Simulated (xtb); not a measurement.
C2H6Cl2Si, charge -1, doublet, at a GFN2-xTB geometry (a state made from the parent by changing its charge; the spin is typed, not shown lowest).

The xtb input:
```
$ xtb mol.xyz --gfn 2 --chrg -1 --uhf 1 --alpb dmf --json

# file mol.xyz
11

C      1.42650279    -1.09765924    -0.30315678
Si     0.01213736     0.16509109    -0.03165282
C     -1.56388176    -0.70217827     0.62622317
Cl     0.76305449     0.79178801     2.13220720
Cl    -0.69452658     0.10064806    -2.29070594
H      1.11420848    -1.87858725    -0.99280464
H      2.30728618    -0.62012116    -0.72403909
H      1.71703127    -1.55674218     0.63856189
H     -2.37176399     0.00847255     0.77886613
H     -1.91241609    -1.45110271    -0.08106818
H     -1.36496922    -1.18558243     1.57970349
```

Q: What is the computed partial charges in atom order (GFN2-xTB with ALPB(dmf) run with xtb)?

A: C1 -0.16, Si2 0.50, C3 -0.16, Cl4 -0.63, Cl5 -0.63, H6 0.02, H7 0.01, H8 0.02, H9 0.01, H10 0.02, H11 0.02

Q: Give the total energy at the level GFN2-xTB with ALPB(dmf).

A: -18.4815 Eh
